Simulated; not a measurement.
Results of a calculation; reference values are marked as such.
Np I, configuration [Rn] 5f3.5 6d1 7s2 7p0.5 (fractional occupations, a model configuration).

Code: a radial shooting solver on a logarithmic mesh with Libxc functionals. Model: Dirac Kohn-Sham, PBE, spin-unpolarised, spherical densities, finite nucleus; open shells fill j = l - 1/2 first; Fermi nuclear charge, rms radius 5.7436 fm.

Energy parts (eV):
total: -785321.15
kinetic: 965938.96
electron-nucleus: -2030174.25
Hartree: 292191.26
exchange-correlation: -13277.12

Orbitals (lengths in bohr, moments of r in powers of bohr):
orbital  occ.  eigenvalue (eV)   <1/r>      <r^2>  small-component weight
1s1/2       2        -118737.7   124.8  0.0002542                1.30e-01
2s1/2       2        -22271.68   31.65   0.003737                3.08e-02
2p1/2       2        -21507.61   31.64   0.002565                3.10e-02
2p3/2       4        -17469.04   23.08   0.003729                2.61e-02
3s1/2       2        -5645.190   11.51    0.02417                1.06e-02
3p1/2       2        -5292.204   11.42    0.02167                1.06e-02
3p3/2       4        -4359.091   9.158    0.02778                9.13e-03
3d3/2       4        -3793.342   9.062    0.02082                9.02e-03
3d5/2       6        -3605.088   8.610    0.02244                8.66e-03
4s1/2       2        -1450.566   4.934     0.1119                3.86e-03
4p1/2       2        -1289.925   4.827     0.1113                3.76e-03
4p3/2       4        -1045.322   4.049     0.1386                3.21e-03
4d3/2       4        -787.7769   3.870     0.1377                3.00e-03
4d5/2       6        -742.9200   3.712     0.1463                2.86e-03
4f5/2       6        -404.3395   3.449     0.1392                2.52e-03
4f7/2       8        -392.5397   3.389     0.1434                2.47e-03
5s1/2       2        -326.6573   2.196     0.4779                1.25e-03
5p1/2       2        -263.6066   2.086     0.5177                1.16e-03
5p3/2       4        -204.9397   1.797     0.6445                9.67e-04
5d3/2       4        -112.0950   1.576     0.8120                7.73e-04
5d5/2       6        -103.3441   1.517     0.8662                7.31e-04
5f5/2     3.5          -6.9766  0.9900      2.256                3.38e-04
5f7/2       0          -5.9735  0.9632      2.410                3.22e-04
6s1/2       2         -51.7703  0.9314      2.295                3.10e-04
6p1/2       2         -33.2476  0.8270      2.866                2.49e-04
6p3/2       4         -23.4343  0.7052      3.782                1.90e-04
6d3/2       1          -3.6427  0.4457      10.06                7.49e-05
6d5/2       0          -3.0373  0.4178      11.49                6.57e-05
7s1/2       2          -4.9540  0.3252      16.88                4.06e-05
7p1/2     0.5          -2.0131  0.2468      29.37                2.23e-05
7p3/2       0          -1.3224  0.2077      41.23                1.58e-05

The highest occupied level is 7p1/2 at -2.013 eV. The configuration is held as typed, so some empty levels lie below it. Summed over all electrons, <r^2> = 109.7 bohr^2, which gives a Langevin (diamagnetic) susceptibility term of -86.9 x 10^-6 cm^3/mol. The electron density at the nucleus is 6.755e+06 e/bohr^3.

Cost: the calculation behind this took 0.2 s of wall time on one thread (processor not recorded).
